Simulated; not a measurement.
Reactions of `C[O][SnH]([CH3])[NH2]`.

Program: an electronic-structure code. Geometries: PBE0-D4/def2-TZVP. ΔE: electronic, gas phase. CCSD(T)/CBS is the MP2 limit (def2-TZVPP, def2-QZVPP) plus CCSD(T) − MP2 in def2-TZVPP, frozen cores. This one scheme is used for every species. Functionals use def2-TZVPP. No spin–orbit coupling; open shells (•) take unrestricted orbitals. Elements past krypton have def2 core potentials. For Se, Sn, Ti outer-core shells are correlated without core-valence functions, which leaves a few kJ/mol of doubt a bond. Scalar relativity is left out up to krypton. One conformer a species, not always the lowest.

| reaction | PBE-D4 (eV) | ωB97M-V (eV) | ωB97X-V (eV) | r2SCAN-D4 (eV) |
| --- | --- | --- | --- | --- |
| `C[O][SnH]([CH3])[NH2]` + H–F → `[CH3][SnH]([NH2])[F]` + CH₃OH | -0.45 | -0.48 | -0.50 | -0.49 |
| `C[O][SnH]([CH3])[NH2]` + `[OH][Ti]([F])([F])[SeH]` → `C[Se][Ti]([OH])([F])[F]` + `[CH3][SnH]([NH2])[OH]` | -0.55 | -0.52 | -0.49 | -0.54 |
| `C[O][SnH]([CH3])[NH2]` + H₂O → `[CH3][SnH]([NH2])[OH]` + CH₃OH | -0.02 | -0.03 | -0.04 | -0.03 |
| `C[O][SnH]([CH3])[NH2]` + `[F][AlH][SH]` → `C[S][AlH][F]` + `[CH3][SnH]([NH2])[OH]` | -0.41 | -0.39 | -0.36 | -0.39 |
| `C[O][SnH]([CH3])[NH2]` + H₂O → `C[O][SnH]([CH3])[OH]` + NH₃ | -0.29 | -0.28 | -0.30 | -0.32 |
| `C[O][SnH]([CH3])[NH2]` + `OCC(F)(F)F` → `C[O][SnH]([CH3])[O]CC(F)(F)F` + NH₃ | -0.38 | -0.40 | -0.41 | -0.42 |
| `C[O][SnH]([CH3])[NH2]` + CH₃OH → `C[O][SnH]([NH2])[O]C` + CH₄ | -0.42 | -0.43 | -0.46 | -0.49 |
| `C[O][SnH]([CH3])[NH2]` → `C[O]`• + `[CH3][SnH][NH2]`• | 3.29 | 3.50 | 3.56 | 3.23 |
| `C[O][SnH]([CH3])[NH2]` → `[CH3][Sn][NH2]` + CH₃OH | 0.24 | 0.38 | 0.51 | 0.39 |
| `C[O][SnH]([CH3])[NH2]` + propene → `C=C[CH2][SnH]([CH3])[O]C` + NH₃ | 0.11 | 0.17 | 0.20 | 0.16 |

**Question.** Give the CCSD(T)/CBS values in the same order. (Best estimate.)

**Answer.** The calculation gave: -0.39, -0.58, 0.01, -0.40, -0.25, -0.42, -0.45, 3.80, 0.45, 0.13 eV.

Largest T1 diagnostic: 0.023, for `[OH][Ti]([F])([F])[SeH]`.

Wall-clock times of runs on species here (2 to 19 atoms): PBE-D4/def2-TZVPP single point (21 runs), 0.2 to 39 s each on 2 to 6 threads, plus one NVIDIA H100 GPU for 6 of the runs; PBE0-D4/def2-TZVP relaxation (21 runs), 0.76 s to 2.2 min each on 2 to 6 threads, plus one NVIDIA H100 GPU for 7 of the runs. They ran on various AMD EPYC and Arm Neoverse processors (where recorded). Some hosts and some GPUs were shared with other jobs. The program was a development build.
